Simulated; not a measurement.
Consider the redistribution: `C[B](C)[AlH2]` + `C[O][AlH2]` → `CO[B](C)[AlH2]` + `[CH3][AlH2]`.

Gas-phase electronic energies from the program, PBE0-D4/def2-TZVP geometries. CBS: MP2 limit from def2 TZ/QZ plus the TZ coupled-cluster correction, frozen cores. This one scheme is used for every species. Functionals use def2-TZVPP. One conformer a species, not always the lowest.

`C[B](C)[AlH2]`:

```xyz
12

C    -1.358   -0.198   -0.787
B    -0.017    0.022   -0.005
C     0.322    1.481    0.457
Al    1.303   -1.613    0.415
H    -1.386   -1.030   -1.493
H    -2.087   -0.452    0.001
H    -1.743    0.705   -1.273
H     0.927    1.889   -0.371
H     0.940    1.583    1.352
H    -0.552    2.135    0.542
H     1.118   -2.545    1.701
H     2.534   -1.976   -0.538
```

`C[O][AlH2]`:

Cartesian coordinates in Å:
```
C 0.740 0.735 0.710
O -0.473 0.104 0.420
Al -1.004 -0.904 -0.822
H 0.596 1.819 0.765
H 1.512 0.532 -0.044
H 1.117 0.397 1.681
H 0.013 -1.292 -1.976
H -2.501 -1.391 -0.735
```

`CO[B](C)[AlH2]`:

Z-matrix (Å, degrees):
```
C
O 1 1.404
H 1 1.092 2 109.4
H 1 1.099 2 111.7 3 -120.3
H 1 1.092 2 109.4 3 119.3
B 2 1.355 1 124.3 3 120.4
Al 6 2.168 2 123.4 1 -0.1
C 6 1.573 2 115.9 1 179.8
H 7 1.598 6 122.2 2 -91.1
H 7 1.598 6 122.2 2 92.9
H 8 1.096 6 110.9 2 123.2
H 8 1.097 6 110.5 2 -120.2
H 8 1.094 6 112.9 2 1.2
```

`[CH3][AlH2]`:

```xyz
7

C     0.053    0.538    0.713
Al   -0.071   -0.609   -0.859
H    -0.894    1.028    0.952
H     0.323   -0.067    1.588
H     0.826    1.304    0.613
H    -1.449   -1.298   -1.253
H     1.212   -0.897   -1.753
```

CCSD(T)/CBS gives +1.5 kJ/mol.

Q: Another level gave -0.2 kJ/mol. Which?
A. HF/def2-TZVPP
B. PBE/def2-TZVPP
C. SCS-MP2/def2-TZVPP
D. CCSD(T)/def2-TZVPP

A: D. CCSD(T)/def2-TZVPP -0.2, SCS-MP2/def2-TZVPP 4.4, PBE -5.8, HF/def2-TZVPP 10.3 kJ/mol.

Largest T1 diagnostic among the species: 0.013.

In def2-TZVPP, CCSD(T) changes the Hartree–Fock value by −10.5 kJ/mol (the triples alone add −3.0 kJ/mol) and MP2 changes it by −7.4 kJ/mol. From PBE to PBE0 (25 % exact exchange), in def2-TZVPP and without D4, ΔE moves by +3.0 kJ/mol.

CCSD(T)/CBS has its own doubt, a few kJ/mol and more with outer-core shells, so smaller differences from it don't rank the levels.

Wall-clock times of runs on species here (7 to 13 atoms): PBE0-D4/def2-TZVPP single point (4 runs), 0.9 to 4.4 s each; PBE0-D4/def2-TZVP relaxation (4 runs), 4.3 to 46 s each; PBE0-D4/def2-TZVP vibrational analysis (3 runs), 27 s to 3.7 min each; CCSD(T)/def2-TZVPP single point (4 runs), 6 s to 9.5 min each. They ran on 2 to 4 threads of Arm Neoverse V1 or Arm Neoverse V2 (where recorded). Some hosts were shared with other jobs. The program was a development build.
